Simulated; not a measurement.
Th IV, 87 electrons, occupied as [Xe] 4f14 5d10 5f1 6s1 6p6 7p1 (not the ground configuration). Calculated with a radial shooting solver on a logarithmic mesh with Libxc functionals: scalar-relativistic Kohn-Sham, BP86, spin-polarised, spherical densities, finite nucleus; open shells are filled with parallel spins first (spin-orbit coupling, left out, can overturn this in heavy ions); Fermi nuclear charge, rms radius 5.7848 fm. Some entries of the table are withheld. Estimate them.

orbital  occ.  eigenvalue (eV)  <r^2> (bohr^2)  <r> (bohr)
1s up       1        -109947.8       0.0002786     0.01410
1s down     1        -109947.7       0.0002786     0.01410
2s up       1        -20411.45        0.004173     0.05923
2s down     1        -20411.41        0.004173     0.05923
2p up       3        -17098.70        0.003689     0.05486
2p down     3        -17098.65        0.003689     0.05486
3s up       1        -5135.201         0.02673      0.1528
3s down     1        -5135.078         0.02673      0.1528
3p up       3        -4209.610         0.02842      0.1565
3p down     3        -4209.484         0.02842      0.1565
3d up       5        -3376.000         0.02364      0.1422
3d down     5        -3375.895         0.02363      0.1422
4s up       1        -1310.081          0.1242      0.3318
4s down     1        -1309.957          0.1242      0.3318
4p up       3        -1007.257          0.1442      0.3564
4p down     3        -1007.135          0.1442      0.3564
4d up       5        -692.1724          0.1581      0.3706
4d down     5        -692.0381          0.1581      0.3706
4f up       7        -354.8827          0.1610      0.3702
4f down     7        -354.7176          0.1609      0.3702
5s up       1        -308.3058          0.5440      0.6978
5s down     1        -307.8753          0.5432      0.6973
5p up       3        -216.0699          0.6922      0.7855
5p down     3        -215.5022          0.6901      0.7844
5d up       5        -116.5714          0.9831      0.9305
5d down     5        -115.7159          0.9770      0.9277
6s up       1         -71.7863           2.573       1.520
6s down     0         -70.2610           2.589       1.525
6p up       3         -48.6068           3.692       1.818
6p down     3         -47.3076           3.735       1.829
5f up       1         -29.2785           2.623       1.482
5f down     0         -28.0029           2.647       1.487
6d up       0         -25.5256           7.170       2.522
6d down     0         -24.5960           7.199       2.528
7s up       0         -24.0728           12.04         (1)
7s down     0         -23.1245           12.07         (2)
7p up       1         -18.2327           17.32       3.960
6f up       0         -11.0119           24.13       4.642

Answer. 
(1) 7s up <r> (bohr): 3.299
(2) 7s down <r> (bohr): 3.300

The calculation behind this needed 0.42 s on one thread (processor not recorded).
